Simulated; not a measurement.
The same redistribution along the group B, Al, In.

Isolated molecules relaxed with PBE0-D4/def2-TZVP; ΔE leaves out vibrations. CBS: MP2 limit from def2 TZ/QZ plus the TZ coupled-cluster correction, frozen cores. Functionals use def2-TZVPP. Elements past krypton have def2 core potentials. For Br, I, In outer-core shells are correlated without core-valence functions, which leaves a few kJ/mol of doubt a bond. Scalar relativity is left out up to krypton. One conformer a species, not always the lowest.

```json
{"reaction": "`CB(N)Br` + `[SiH3][SiH2]I` → `NBBr` + `C[SiH]([SiH3])I`", "CCSD(T)/CBS(def2) (kcal/mol)": "0.0"}
{"reaction": "`[CH3][Al]([NH2])[Br]` + `[SiH3][SiH2]I` → `[NH2][AlH][Br]` + `C[SiH]([SiH3])I`", "CCSD(T)/CBS(def2) (kcal/mol)": "?"}
{"reaction": "`[CH3][In]([NH2])[Br]` + `[SiH3][SiH2]I` → `[NH2][InH][Br]` + `C[SiH]([SiH3])I`", "CCSD(T)/CBS(def2) (kcal/mol)": "-3.4"}
```

**Question.** Fill in the missing values. (Estimate.)

**Answer.** The calculation gave: `[CH3][Al]([NH2])[Br]` + `[SiH3][SiH2]I` → `[NH2][AlH][Br]` + `C[SiH]([SiH3])I`: -0.1 kcal/mol.

Largest T1 diagnostic: 0.013, for `[NH2][InH][Br]`.

Wall-clock times of runs on species here (6 to 11 atoms): PBE0-D4/def2-TZVPP single point (8 runs), 1.4 to 4.5 s each; PBE0-D4/def2-TZVP vibrational analysis (7 runs), 47 s to 2.3 min each. They ran on 2 to 4 threads of various AMD EPYC, Arm Neoverse and Intel Xeon processors (where recorded). Some hosts were shared with other jobs. The program was a development build.
